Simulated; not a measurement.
All-electron atom: the radium ion Ra72+ in [Ne] 3s2 3p4 (the NIST ground configuration).

Calculated with a radial shooting solver on a logarithmic mesh with Libxc functionals: Dirac Kohn-Sham, PBE, spin-unpolarised, spherical densities, point nucleus; open shells are shared between the two j in proportion to 2j + 1.

Energy parts (hartree):
total: -18602.5106
kinetic: 23329.7842
electron-nucleus: -43349.8636
Hartree: 1630.2322
exchange-correlation: -212.6635

Orbitals (lengths in bohr, moments of r in powers of bohr; <r^-3> diverges for s and p1/2):
[
 {"orbital": "1s1/2", "occ.": "2", "eigenvalue (hartree)": "-4057.449", "<r^4>": "2.463e-07", "<1/r>": "113.8", "<r^-3>": "-"},
 {"orbital": "2s1/2", "occ.": "2", "eigenvalue (hartree)": "-927.6836", "<r^4>": "0.00003262", "<1/r>": "28.79", "<r^-3>": "-"},
 {"orbital": "2p1/2", "occ.": "2", "eigenvalue (hartree)": "-904.1376", "<r^4>": "0.00001881", "<1/r>": "28.63", "<r^-3>": "-"},
 {"orbital": "2p3/2", "occ.": "4", "eigenvalue (hartree)": "-788.7791", "<r^4>": "0.00003263", "<1/r>": "21.87", "<r^-3>": "30800"},
 {"orbital": "3s1/2", "occ.": "2", "eigenvalue (hartree)": "-369.7278", "<r^4>": "0.0009124", "<1/r>": "11.32", "<r^-3>": "-"},
 {"orbital": "3p1/2", "occ.": "1.33333", "eigenvalue (hartree)": "-360.9921", "<r^4>": "0.0007505", "<1/r>": "11.22", "<r^-3>": "-"},
 {"orbital": "3p3/2", "occ.": "2.66667", "eigenvalue (hartree)": "-330.1037", "<r^4>": "0.001074", "<1/r>": "9.368", "<r^-3>": "8941"}
]

The highest occupied level is 3p3/2 at -8982.6 eV. The density falls to 0.001 e/bohr^3 at r = 0.47 bohr. For comparison, the ionisation energy in NIST's Atomic Spectra Database is 9040 eV (theoretical). In exact Kohn-Sham theory the highest level is minus the ionisation energy, but local and semilocal functionals leave it too shallow, through self-interaction and a potential that decays too fast; potentials with the right tail come closer.

Beside tabulated values, note that spin-unpolarised runs miss the spin-polarisation part of the exchange energy of open shells.

Time and hardware: the calculation behind this took 0.06 s (wall time) on one thread (processor not recorded).
